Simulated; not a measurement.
Results of a calculation; reference values are marked as such.
The fermium anion Fm- inside a hard spherical wall (all orbitals vanish at R), configuration held at [Rn] 5f13 7s2 and not refilled when levels cross. Level of theory: scalar-relativistic Kohn-Sham, LDA (Slater exchange, VWN5 correlation), spin-polarised, spherical densities, finite nucleus; open shells are filled with parallel spins first (spin-orbit coupling, left out, can overturn this in heavy ions); Fermi nuclear charge, rms radius 5.89 fm (estimated from 0.836 A^(1/3) + 0.57 fm) (a radial shooting solver on a logarithmic mesh with Libxc functionals). Eigenvalues in eV for spin up, with the zero of energy where the potential of the charges vanishes at infinity; a dash marks a level that is unbound or too diffuse for the functional's potential to be trusted. A positive occupied level is held by the wall or, in an anion where self-interaction has pushed it up, behind a barrier. The pressure on the wall is -dE/dV.

R (bohr),E (hartree),kinetic (hartree),e(6s),e(6p),e(7s),"e(7p, empty)",e(5f),"e(6d, empty)",pressure (GPa)
15,-34676.1873,42350.619,-51.943,-17.581,0.639,-,3.116,-,0.0147
10,-34676.1706,42350.658,-50.569,-16.274,1.479,-,4.485,-,0.206
4,-34675.0916,42354.820,-39.693,-6.189,18.459,31.776,15.615,19.623,180
3,-34672.0619,42367.084,-27.091,6.412,49.915,75.973,29.712,38.491,1670
2.5,-34666.5109,42388.444,-11.787,23.956,95.639,134.33,47.215,63.867,6730

Timing: 5 timed runs behind this took 0.33 to 2.2 s of wall time each (median 0.34 s), on one thread (processor not recorded).
